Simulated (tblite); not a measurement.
Compound: C₇H₆NS (doublet state).
SMILES with atom numbers: `[S:1]=[CH:2][CH2:3][c:4]1[c:5][cH:6][n:7][cH:8][cH:9]1` (hydrogens: H10 on C2; H11, H12 on C3; H13 on C6; H14 on C8; H15 on C9)

Structure optimised with GFN2-xTB, isolated species. This method treats the open shell by occupation alone, without spin polarisation.

Problem. What internal coordinates does the optimisation give?

Solution. 
```json
{"bond": "S1=C2", "length (Å)": "1.615"}
{"bond": "C2–C3", "length (Å)": "1.487"}
{"bond": "C3–C4", "length (Å)": "1.514"}
{"bond": "C4–C5", "length (Å)": "1.370"}
{"bond": "C5–C6", "length (Å)": "1.367"}
{"bond": "C6–N7", "length (Å)": "1.327"}
{"bond": "N7–C8", "length (Å)": "1.315"}
{"bond": "C8–C9", "length (Å)": "1.384"}
{"bond": "C4–C9", "length (Å)": "1.397"}
{"bond": "C2–H10", "length (Å)": "1.086"}
{"bond": "C3–H11, C3–H12", "length (Å)": "1.091"}
{"bond": "C6–H13", "length (Å)": "1.079"}
{"bond": "C8–H14", "length (Å)": "1.082"}
{"bond": "C9–H15", "length (Å)": "1.080"}
```

Bonds in one row agree within 0.01 Å and their mean is given. A selection of angles:
```json
{"angle": "S1–C2–C3", "degrees": "123.9"}
{"angle": "S1–C2–H10", "degrees": "119.8"}
{"angle": "C3–C2–H10", "degrees": "116.2"}
{"angle": "C2–C3–C4", "degrees": "107.0"}
{"angle": "C2–C3–H11", "degrees": "110.3"}
{"angle": "C4–C3–H11", "degrees": "109.3"}
{"angle": "H11–C3–H12", "degrees": "110.2"}
{"angle": "C3–C4–C5", "degrees": "122.8"}
{"angle": "C3–C4–C9", "degrees": "119.9"}
{"angle": "C5–C4–C9", "degrees": "117.3"}
{"angle": "C4–C5–C6", "degrees": "122.9"}
{"angle": "C5–C6–N7", "degrees": "118.7"}
{"angle": "C5–C6–H13", "degrees": "124.4"}
{"angle": "N7–C6–H13", "degrees": "116.9"}
{"angle": "C6–N7–C8", "degrees": "120.6"}
{"angle": "N7–C8–C9", "degrees": "123.5"}
{"angle": "N7–C8–H14", "degrees": "115.5"}
{"angle": "C9–C8–H14", "degrees": "120.9"}
{"angle": "C8–C9–H15", "degrees": "121.9"}
{"angle": "C4–C9–C8", "degrees": "117.0"}
{"angle": "C4–C9–H15", "degrees": "121.1"}
```

Torsions: S1–C2–C3–C4 104° (anticlinal); C2–C3–C4–C5 91° (anticlinal). The mirror-image conformer, all signs reversed, is as good.

Of the pairs four or more bonds apart, H12···H15 is among the closest relative to their van der Waals radii: 2.49 Å, 104 % of the sum of Bondi's values. C8 (carbon bonded to C, N and H) is planar (angles 123.5°, 120.9° and 115.5°, sum 360.0°, 0.00 Å off the plane of its three neighbours). C4 (carbon bonded to 3 C) is planar (angles 122.8°, 119.9° and 117.3°, sum 360.0°, 0.02 Å off the plane of its three neighbours). C2 (carbon bonded to C, S and H) is planar (angles 123.9°, 119.8° and 116.2°, sum 359.9°, 0.02 Å off the plane of its three neighbours). C5 (carbon bonded to 2 C) is bent (angle 122.9°). C9 (carbon bonded to 2 C and H) is planar (angles 121.9°, 121.1° and 117.0°, sum 360.0°, 0.00 Å off the plane of its three neighbours). C6 (carbon bonded to C, N and H) is planar (angles 124.4°, 118.7° and 116.9°, sum 360.0°, 0.00 Å off the plane of its three neighbours).

Point group: C1 (no symmetry element, even within 0.4 Å). Its GFN2-xTB frequencies are all real (lowest 22 cm⁻¹).

All values are computed, not measured.

Wall-clock times with 15 atoms in the input: GFN2-xTB geometry optimisation, 0.47 s; GFN2-xTB harmonic vibrations run, 0.55 s. They ran on one thread of Arm Neoverse V1. This isn't a like-for-like benchmark. The hosts were shared with other jobs, which can slow a run.
